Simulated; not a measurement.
`N=CB[SiH3]`, one more setting.

```yaml
crystal:
  periodic: [false, false, false]
  atoms:
    - {symbol: N, position_ang: [-0.183377, 0.889780, -2.171162]}
    - {symbol: C, position_ang: [-0.715459, 0.734595, -0.944919]}
    - {symbol: B, position_ang: [0.577968, 0.785422, -0.235742]}
    - {symbol: Si, position_ang: [0.369920, -1.101946, 1.300835]}
    - {symbol: H, position_ang: [-0.911525, 1.005529, -3.103217]}
    - {symbol: H, position_ang: [-1.774957, 0.567440, -0.575333]}
    - {symbol: H, position_ang: [1.627429, 1.273991, -0.012221]}
    - {symbol: H, position_ang: [-0.634535, -1.883778, 1.098876]}
    - {symbol: H, position_ang: [1.510778, -1.715662, 1.205682]}
    - {symbol: H, position_ang: [0.398108, -0.441939, 2.896657]}
basis:
  gaussian: {orbitals: def2-TZVP, final_grid: {core_spheres: 8, valence_spheres: 7, degree: 23}}
total_charge: 1
magnetization: {spin_polarized: true, initial_magnetization: 1}
hamiltonian: {xc: {name: rPW86-PBE}}
output: {forces: true}
```

```sh
$ dft run in.yaml --threads 2 --pin off --events-out ev --progress --plain --max-ram 4352MiB
```

Shortened log:

```
Functional definition: rPW86-PBE
1020 factors; their error is unknown
mean field evaluation 1: about -11142.1268 eV, gradient 8.4e1 eV
mean field evaluation 2: about -10597.8845 eV, gradient 2.2e2 eV
mean field evaluation 4: about -11176.5318 eV, gradient 3.7e1 eV
mean field evaluation 8: about -11182.9676 eV, gradient 8.5e-1 eV
mean field evaluation 16: about -11182.9485 eV, gradient 4.8e-3 eV
mean field -11182.94848340 eV, -410.9657766901 hartree, gradient 4.5e-5 eV, S^2 0.760289; 1 other end points of the search recorded, 0 dependent functions left out
reference -11182.94861021 eV, -410.9657813503 hartree; 19, 18 occupied and 147, 148 virtual orbitals, 1020 factors
Total energy: -11182.94861021 eV, -410.9657813503 hartree
Atom 0 at    -0.183377     0.889780    -2.171162 Å, force    -3.230013     0.084553     0.323656 eV/Å
Atom 1 at    -0.715459     0.734595    -0.944919 Å, force    -1.015690     0.430969    -2.699664 eV/Å
Atom 2 at     0.577968     0.785422    -0.235742 Å, force     0.745426    -0.626717     0.943912 eV/Å
Atom 3 at     0.369920    -1.101946     1.300835 Å, force     0.557981     5.942441     3.897089 eV/Å
Atom 4 at    -0.911525     1.005529    -3.103217 Å, force     2.163482    -0.586853     2.800841 eV/Å
Atom 5 at    -1.774957     0.567440    -0.575333 Å, force     1.014373     0.271178    -0.711996 eV/Å
Atom 6 at     1.627429     1.273991    -0.012221 Å, force     0.013548     0.035983    -0.098605 eV/Å
Atom 7 at    -0.634535    -1.883778     1.098876 Å, force    -4.445337    -2.879990    -1.180920 eV/Å
Atom 8 at     1.510778    -1.715662     1.205682 Å, force     4.483207    -2.211107    -0.845692 eV/Å
Atom 9 at     0.398108    -0.441939     2.896657 Å, force    -0.286976    -0.460457    -2.428620 eV/Å
Dipole moment:    -0.313905     0.141314    -0.146439 e Å
```

It took 7.5 s on 2 threads of an Arm Neoverse N1 on a shared host, with 0.39 GiB of host memory at the peak.
